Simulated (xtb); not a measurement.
xtb input (GFN1-xTB):

```bash
xtb mol.xyz --gfn 1 --sp --chrg 1 --uhf 0
```
mol.xyz:
```
9

O     -0.97745969     1.38093645    -0.09012526
B     -0.64327804     0.09300013    -0.04416715
O     -1.28882414    -1.07189462    -0.06975870
P      1.32792550    -0.17854888     0.09420443
H     -1.90437823     1.64726088    -0.16139919
H     -2.25265958    -1.10469393    -0.13874669
H      2.05238511     1.01317254     0.19815168
H      1.84855674    -0.85847308    -1.01356802
H      1.68387443    -0.95636863     1.20240336
```

Output:

```
           -------------------------------------------------
          |                Calculation Setup                |
           -------------------------------------------------

           -------------------------------------------------
          |                 G F N 1 - x T B                 |
           -------------------------------------------------

        Reference                      10.1021/acs.jctc.7b00118
      * Hamiltonian:
        H0-scaling (s, p, d)           1.850000    2.250000    2.000000
        zeta-weighting                 0.000000
      * Dispersion:
        s8                             2.400000
        a1                             0.630000
        a2                             5.000000
        s9                             0.000000
      * Repulsion:
        kExp                           1.500000
        rExp                           1.000000
      * Coulomb:
        alpha                          2.000000
        third order                    atomic
        anisotropic                    false
      * Halogen bond correction:
        rad-scale                      1.300000
        damping                        0.440000

          ...................................................
          :                      SETUP                      :
          :.................................................:
          :  # basis functions                  32          :
          :  # atomic orbitals                  31          :
          :  # shells                           19          :
          :  # electrons                        24          :
          :  # halogen bonds                     0          :
          :  max. iterations                   250          :
          :  Hamiltonian                  GFN1-xTB          :
          :  restarted?                      false          :
          :  GBSA solvation                  false          :
          :  PC potential                    false          :
          :  electronic temp.          300.0000000     K    :
          :  accuracy                    1.0000000          :
          :  -> integral cutoff          0.2500000E+02      :
          :  -> integral neglect         0.1000000E-07      :
          :  -> SCF convergence          0.1000000E-05 Eh   :
          :  -> wf. convergence          0.2000000E-04 e    :
          :  Broyden damping             0.4000000          :
          :  net charge                          1          :
          :  unpaired electrons                  0          :
          ...................................................

 iter      E             dE          RMSdq      gap      omega  full diag
   1    -15.7784520 -0.157785E+02  0.648E+00    6.61       0.0  T
   2    -15.8948934 -0.116441E+00  0.345E+00    6.50       1.0  T
   3    -15.8937032  0.119015E-02  0.152E+00    6.46       1.0  T
   4    -15.8930163  0.686908E-03  0.529E-01    6.50       1.0  T
   5    -15.8970556 -0.403925E-02  0.300E-02    6.50       1.1  T
   6    -15.8970587 -0.307790E-05  0.209E-02    6.49       1.6  T
   7    -15.8970622 -0.356339E-05  0.944E-03    6.49       3.5  T
   8    -15.8970631 -0.909121E-06  0.291E-03    6.49      11.4  T
   9    -15.8970632 -0.914928E-07  0.569E-04    6.49      58.6  T
  10    -15.8970632 -0.284912E-08  0.108E-05    6.49    3085.6  T
  11    -15.8970632 -0.119371E-11  0.186E-06    6.49   17929.7  T

   *** convergence criteria satisfied after 11 iterations ***

         #    Occupation            Energy/Eh            Energy/eV
      -------------------------------------------------------------
         1        2.0000           -1.0097084             -27.4756
       ...           ...                  ...                  ...
         6        2.0000           -0.7994563             -21.7543
         7        2.0000           -0.7877584             -21.4360
         8        2.0000           -0.7435355             -20.2326
         9        2.0000           -0.7422370             -20.1973
        10        2.0000           -0.7376111             -20.0714
        11        2.0000           -0.7331083             -19.9489
        12        2.0000           -0.6897283             -18.7685 (HOMO)
        13                         -0.4511090             -12.2753 (LUMO)
        14                         -0.4111751             -11.1886
        15                         -0.3888127             -10.5801
        16                         -0.3684635             -10.0264
        17                         -0.3240055              -8.8166
       ...                                ...                  ...
        31                          1.0084171              27.4404
      -------------------------------------------------------------
                  HL-Gap            0.2386193 Eh            6.4932 eV
             Fermi-level           -0.5704187 Eh          -15.5219 eV

 SCC (total)                   0 d,  0 h,  0 min,  0.017 sec
 SCC setup                      ...        0 min,  0.000 sec (  0.396%)
 Dispersion                     ...        0 min,  0.000 sec (  0.182%)
 classical contributions        ...        0 min,  0.000 sec (  0.076%)
 integral evaluation            ...        0 min,  0.005 sec ( 32.394%)
 iterations                     ...        0 min,  0.007 sec ( 44.279%)
 molecular gradient             ...        0 min,  0.004 sec ( 21.695%)
 printout                       ...        0 min,  0.000 sec (  0.904%)

         :::::::::::::::::::::::::::::::::::::::::::::::::::::
         ::                     SUMMARY                     ::
         :::::::::::::::::::::::::::::::::::::::::::::::::::::
         :: total energy             -15.782063788302 Eh    ::
         :: gradient norm              0.032672294315 Eh/a0 ::
         :: HOMO-LUMO gap              6.493162425884 eV    ::
         ::.................................................::
         :: SCC energy               -15.897063237593 Eh    ::
         :: -> electrostatic           0.175498174270 Eh    ::
         :: repulsion energy           0.117423201404 Eh    ::
         :: dispersion energy         -0.002423752113 Eh    ::
         :: halogen bond corr.         0.000000000000 Eh    ::
         :: add. restraining           0.000000000000 Eh    ::
         :: total charge               1.000000000000 e     ::
         :::::::::::::::::::::::::::::::::::::::::::::::::::::

           -------------------------------------------------
          |                Property Printout                |
           -------------------------------------------------

    * Orbital Energies and Occupations

         #    Occupation            Energy/Eh            Energy/eV
      -------------------------------------------------------------
         1        2.0000           -1.0097084             -27.4756
         2        2.0000           -0.9948766             -27.0720
         3        2.0000           -0.9926502             -27.0114
         4        2.0000           -0.8668921             -23.5893
         5        2.0000           -0.8413804             -22.8951
         6        2.0000           -0.7994563             -21.7543
         7        2.0000           -0.7877584             -21.4360
         8        2.0000           -0.7435355             -20.2326
         9        2.0000           -0.7422370             -20.1973
        10        2.0000           -0.7376111             -20.0714
        11        2.0000           -0.7331083             -19.9489
        12        2.0000           -0.6897283             -18.7685 (HOMO)
        13                         -0.4511090             -12.2753 (LUMO)
        14                         -0.4111751             -11.1886
        15                         -0.3888127             -10.5801
Note: The following floating-point exceptions are signalling: IEEE_DENORMAL
normal termination of xtb
        16                         -0.3684635             -10.0264
        17                         -0.3240055              -8.8166
        18                         -0.2904211              -7.9028
        19                         -0.2887736              -7.8579
        20                         -0.2868603              -7.8059
        21                         -0.2842292              -7.7343
        22                         -0.2710499              -7.3756
        23                         -0.2300834              -6.2609
       ...                                ...                  ...
        31                          1.0084171              27.4404
      -------------------------------------------------------------
                  HL-Gap            0.2386193 Eh            6.4932 eV
             Fermi-level           -0.5704187 Eh          -15.5219 eV

  Mulliken/CM5 charges         n(s)   n(p)   n(d)
     1O    -0.52250 -0.65715   1.670  4.853  0.000
     2B     0.67015  0.54922   0.754  1.576  0.000
     3O    -0.52451 -0.65932   1.669  4.856  0.000
     4P     0.02939 -0.19710   1.732  3.144  0.095
     5H     0.41467  0.59439   0.585  0.000  0.000
     6H     0.41472  0.59438   0.585  0.000  0.000
     7H     0.17341  0.25959   0.827  0.000  0.000
     8H     0.17220  0.25782   0.828  0.000  0.000
     9H     0.17248  0.25818   0.828  0.000  0.000

Wiberg/Mayer (AO) data.
largest (>0.10) Wiberg bond orders for each atom

 ---------------------------------------------------------------------------
     #   Z sym  total        # sym  WBO       # sym  WBO       # sym  WBO
 ---------------------------------------------------------------------------
     1   8 O    2.166 --     2 B    1.224     5 H    0.804
     2   5 B    3.249 --     1 O    1.224     3 O    1.219     4 P    0.709
     3   8 O    2.163 --     2 B    1.219     6 H    0.804
     4  15 P    3.525 --     8 H    0.892     9 H    0.891     7 H    0.889
                             2 B    0.709
     5   1 H    0.831 --     1 O    0.804
     6   1 H    0.831 --     3 O    0.804
     7   1 H    0.967 --     4 P    0.889
     8   1 H    0.968 --     4 P    0.892
     9   1 H    0.968 --     4 P    0.891
 ---------------------------------------------------------------------------

Topologies differ in total number of bonds
Writing topology from bond orders to xtbtopo.mol

 dipole moment from electron density (au)
     X       Y       Z
  -0.3210   0.0110  -0.0313  total (Debye):    0.820

           -------------------------------------------------
          | TOTAL ENERGY              -15.782063788302 Eh   |
          | GRADIENT NORM               0.032672294315 Eh/α |
          | HOMO-LUMO GAP               6.493162425884 eV   |
           -------------------------------------------------

------------------------------------------------------------------------
------------------------------------------------------------------------
 total:
 SCF:
```
